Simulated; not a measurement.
Dispersion coefficients C6 (hartree bohr^6) between ground-configuration atoms and ions, from the Casimir-Polder integral (3/pi) of alpha_A(iw) alpha_B(iw). Method: scalar-relativistic Kohn-Sham, LB94 model potential, spin-polarised, spherical densities, finite nucleus; open shells are filled with parallel spins first (spin-orbit coupling, left out, can overturn this in heavy ions); Fermi nuclear charge, rms radius of each element as measured or else 0.836 A^(1/3) + 0.57 fm; computed with a radial shooting solver on a logarithmic mesh with Libxc functionals. Response by self-consistent Sternheimer equations with the Hartree and adiabatic LDA kernel, the relativistic mass of each level held fixed and spin-orbit coupling left out. For heavy and open-shell atoms this level of theory can miss by tens of per cent.

| C6 | Ra3+ | Si+ | Al+ | Bh+ | Mg3+ | Kr |
|---|---|---|---|---|---|---|
| Ra3+ | 80.44 |  |  |  |  |  |
| Si+ | 77.37 | 92.94 |  |  |  |  |
| Al+ | 76.73 | 96.66 | 102.0 |  |  |  |
| Bh+ | 148.6 | 162.1 | 165.6 | 294.5 |  |  |
| Mg3+ | 4.460 | 3.420 | 3.292 | 7.415 | 0.3300 |  |
| Kr | 99.49 | 106.7 | 108.1 | 195.0 | 4.875 | 130.0 |

Static polarisabilities (bohr^3): Ra3+ ([Hg] 6p5) 10.40, Si+ ([Ne] 3s2 3p1) 18.15, Al+ ([Ne] 3s2) 21.49, Bh+ ([Rn] 5f14 6d4 7s2) 28.06, Mg3+ ([He] 2s2 2p5) 0.3574, Kr ([Kr]) 16.93. The combination rule 2 Ca Cb / ((alpha_b/alpha_a) Ca + (alpha_a/alpha_b) Cb) gives 96.62 for Si+-Al+, against 96.66 from the integral.

Run times: 6 timed runs behind this took 0.31 to 3 s of wall time each (median 0.9 s), on one thread (processor not recorded).
